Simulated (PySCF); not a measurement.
# Structure elucidation problem

Molecular formula: C$_{7}$H$_{6}$F$_{4}$. Simulated spectra:

$^{1}$H NMR (400 MHz, computed): δ 6.40 (m, 1H), 6.27 (m, 1H), 6.17 (m, 1H), 5.90 (m, 1H), 5.45 (m, 1H), 5.00 (m, 1H).

$^{13}$C{$^{1}$H} NMR (computed): δ 171.4 (C), 140.9 (C), 139.4 (CH), 134.7 (CH), 132.1 (C), 131.0 (CH2), 109.2 (CH2).

Theory: GFN2-xTB structure, NMR shieldings at PBE0/pcSseg-1/GIAO, in PySCF 2.14 (single conformer, no relativistic terms, in vacuum, fast rotation and ring inversion assumed for equivalent nuclei).

Scale: $^{1}$H and $^{13}$C vs TMS (reference shieldings calculated alike).

Task: Which candidate is it?
A. C=C/C(=C/C(=C)F)C(F)(F)F
B. F[C@@H]1C=C(C(F)(F)F)[C@@H]2C[C@H]12
C. F[C@@H]1C=CCC=C1C(F)(F)F

Result: A. 

The formula gives 3 degrees of unsaturation (no ring in the answer). 7 carbon signals for 7 carbons: no two carbons are equivalent. Carbon types of the structure: 3 × C, 2 × CH, 2 × CH2, which accounts for all hydrogens. δC 171.4, 140.9: fully substituted alkene carbon. δC 139.4, 134.7: alkene CH; as expected for a trigonal carbon in a double bond. δC 132.1: CF3 carbon; 3 electronegative neighbours deshield it. δC 131.0, 109.2: terminal =CH2 carbon; an sp2 carbon of a C=C bond. δH 6.40, 6.27: hydrogen on an alkene CH; attached to an sp2 carbon and in the plane of the double bond.

The others: F[C@@H]1C=C(C(F)(F)F)[C@@H]2C[C@H]12 has carbons computed at 153.3, 138.8, 131.2, 100.1, 25.7, 22.7, 20.1, with a different DEPT pattern; F[C@@H]1C=CCC=C1C(F)(F)F has carbons computed at 142.3, 135.9, 135.1, 132.6, 132.6, 81.0, 31.8, with a different DEPT pattern.

Splittings by $^{19}$F in the carbon and heteronuclear signals aren't shown, as no couplings were computed. Shifts are as computed. Against solution values, carbons near 30 ppm lie about +3 ppm off and those near 130 ppm about +5 ppm. Of 1211 compounds with measured shifts, 218 miss one by over three times the rms of a fit or turn the order of signals round; such compounds aren't used in these exercises. Multiplicities follow the n + 1 count of equivalent neighbours, as no J values were calculated; m marks all less simple cases, F and P coupling included.

Cost: 3 timed runs behind this (PBE0/pcSseg-1 NMR shielding; inputs of 17 atoms) took 38 s to 2.2 min of wall time each, on one thread (processor not recorded).
